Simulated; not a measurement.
`COB(F)F` + NH₃ → `NB(F)F` + CH₃OH at 298.15 K and 1 bar (ligand exchange at a B–O bond).

Computed with an electronic-structure code on PBE0-D4/def2-TZVP structures; ΔE is electronic, products minus reactants. CCSD(T)/CBS is the MP2 limit (def2-TZVPP, def2-QZVPP) plus CCSD(T) − MP2 in def2-TZVPP, frozen cores. This one scheme is used for every species. Each species was taken in one conformer, which may not be the lowest.

```csv
species,CCSD(T)/CBS energy (Eh),H − E (kJ/mol),S (J/(mol·K))
`COB(F)F`,-339.57759,155.9,316.6
NH₃,-56.50880,100.5,192.4
`NB(F)F`,-280.46129,110.4,271.7
CH₃OH,-115.61712,146.3,238.2
```

H − E and S are ideal-gas, rigid-rotor, harmonic terms from PBE0-D4/def2-TZVP, for one conformer and one mirror image of each species. 1 Eh = 2625.50 kJ/mol, R = 8.31446 J/(mol·K).

Q: By hand: ΔE, ΔH, ΔS and ΔG.

A: ΔE = (-280.46129) + (-115.61712) − (-339.57759) − (-56.50880) = 0.00798 Eh = 21.0 kJ/mol. Δ(H − E) = 110.4 + 146.3 − 155.9 − 100.5 = 0.3, so ΔH = 21.3 kJ/mol. ΔS = 271.7 + 238.2 − 316.6 − 192.4 = 0.9 J/(mol·K). ΔG = 21.3 − 298.15 × (0.9)/1000 = 21.0 kJ/mol.

Q: By hand: the equilibrium constant, and the temperature at which ΔG would vanish if ΔH and ΔS stayed fixed.

A: log₁₀ K = −ΔG/(RT ln 10) = -3.7. ΔG = 0 at ΔH/ΔS = 23667 K, far beyond where these terms or the molecules hold.

The number of gas molecules stays the same, so ΔS is small and ΔH decides. A doubt of 5 kJ/mol in ΔE shifts log₁₀ K by 0.9 here. Other conformers and mirror images would add mixing entropy, several J/(mol·K) or more a flexible species. Modes under 60 cm⁻¹, often nearly free rotors, make the harmonic entropy too high. These are equilibria of isolated gas molecules and say nothing of rates. Largest T1 diagnostic: 0.012 (customary marks: 0.02 for closed shells, 0.045 for open ones).

Wall times of runs on species here (4 to 8 atoms): PBE0-D4/def2-TZVPP single point (4 runs), 0.46 to 2.8 s each; PBE0-D4/def2-TZVP relaxation (4 runs), 2.4 to 45 s each; CCSD(T)/def2-TZVPP single point (4 runs), 1.6 s to 1.9 min each; MP2/def2-QZVPP single point (2 runs), 12 to 25 s each; PBE0-D4/def2-TZVP vibrational analysis (4 runs), 7.5 s to 1.9 min each; CCSD(T)/def2-QZVPP single point (2 runs), 10 to 87 s each. They ran on 2 threads of AMD EPYC 7R13 (where recorded). Some hosts were shared, so the times are rough. The program was a development build.
